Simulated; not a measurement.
A set of 12 reactions (ligand exchange), with CCSD(T)/CBS values in kJ/mol:

```csv
reaction,ΔE
`[GeH3][CH]=[Se]` + `CC(O)=S` → `CC(=S)[O][GeH3]` + `C=[Se]`,-5.6
`BO[SiH2]F` + NH₃ → `BO[SiH2]N` + H–F,81.4
`CC[Si]C` + H–F → `CC[Si]F` + CH₄,-177.3
`[OH][Al]([SH])[Cl]` + `O[SiH3]` → `[SiH3][O][Al]([SH])[Cl]` + H₂O,-25.8
`[SiH3][O][Cd][Cl]` + H–F → `[F][Cd][O][SiH3]` + HCl,91.6
`C#C[SiH2]CN` + H₂S → `NC[SiH2]S` + `C#C`,-18.8
`F[SiH](F)S` + `O[SiH](O)O` → `O[SiH](O)O[SiH](F)F` + H₂S,-80.5
`[AlH2][O]B1CC1` + `O[SiH](O)[SiH3]` → `O[SiH]([SiH3])[O][AlH2]` + `OB1CC1`,-18.1
`[CH3][Al]([SH])[Cl]` + HI → `[CH3][Al]([Cl])[I]` + H₂S,-40.2
`F[SiH]1CC1` + H₂S → `S[SiH]1CC1` + H–F,62.5
`NB[SiH2][SiH3]` + `CNC` → `CN(C)BN` + `[SiH3][SiH3]`,-109.5
`O[SiH](Cl)CF` + HI → `O[SiH](I)CF` + HCl,12.5
```

Gas-phase electronic energies from the program, PBE0-D4/def2-TZVP geometries. CCSD(T)/CBS is the MP2 limit (def2-TZVPP, def2-QZVPP) plus CCSD(T) − MP2 in def2-TZVPP, frozen cores. This one scheme is used for every species. DFT in def2-TZVPP. B3LYP here is the variant with VWN-RPA as its local correlation; programs differ in this. Elements past krypton have def2 core potentials. For Cd, Ge, I, Se outer-core shells are correlated without core-valence functions, which leaves a few kJ/mol of doubt a bond. Scalar relativity is left out up to krypton. Each species was taken in one conformer, which may not be the lowest.

Give the mean, mean absolute and largest difference (level minus CCSD(T)/CBS, kJ/mol) for: PBE-D4, r2SCAN-D4, ωB97X-V, ωB97M-V, PBE, r2SCAN, PBE0, B3LYP, SCS-MP2/def2-TZVPP, CCSD/def2-TZVPP, HF/def2-QZVPP, MP2/def2-QZVPP, SCS-MP2/def2-QZVPP, MP2/CBS(def2). (Best estimate.)

Computed: 
```csv
level,mean,mean absolute,largest
PBE-D4,1.9,7.0,17.8
r2SCAN-D4,1.2,4.3,-10.2
ωB97X-V,0.7,4.2,-9.3
ωB97M-V,0.7,3.7,-9.4
PBE,3.2,7.7,20.8
r2SCAN,1.6,5.0,-10.7
PBE0,2.7,4.6,13.7
B3LYP,1.7,6.9,-19.3
SCS-MP2/def2-TZVPP,-0.3,3.6,-6.3
CCSD/def2-TZVPP,0.8,3.4,7.9
HF/def2-QZVPP,-0.4,11.6,31.0
MP2/def2-QZVPP,-1.0,2.3,-6.6
SCS-MP2/def2-QZVPP,-0.8,2.9,-6.5
MP2/CBS(def2),-1.1,3.3,6.6
```

The largest T1 diagnostic in the set is 0.017, for `CC(O)=S` (customary mark 0.02).

CCSD(T)/CBS is a level of theory with its own doubt, and the functionals carry their triple-zeta basis error, so these figures describe this set and don't rank the functionals.

Wall times of runs on species here (2 to 14 atoms): PBE-D4/def2-TZVPP single point (40 runs), 0.2 to 12 s each on 2 to 4 threads, plus one NVIDIA H100 GPU for one of the runs; B97M-V/def2-TZVPP single point (34 runs), 0.45 to 14 s each on 2 to 4 threads, plus one NVIDIA H100 GPU for one of the runs; MP2/def2-QZVPP single point (29 runs), 4.3 to 69 s each on 2 to 4 threads; PBE0-D4/def2-TZVP vibrational analysis (34 runs), 0.8 s to 4.2 min each on 2 to 4 threads, plus one NVIDIA H100 GPU for 2 of the runs. They ran on various AMD EPYC, Arm Neoverse and Intel Xeon processors (where recorded). Some hosts and some GPUs were shared with other jobs. The program was a development build.
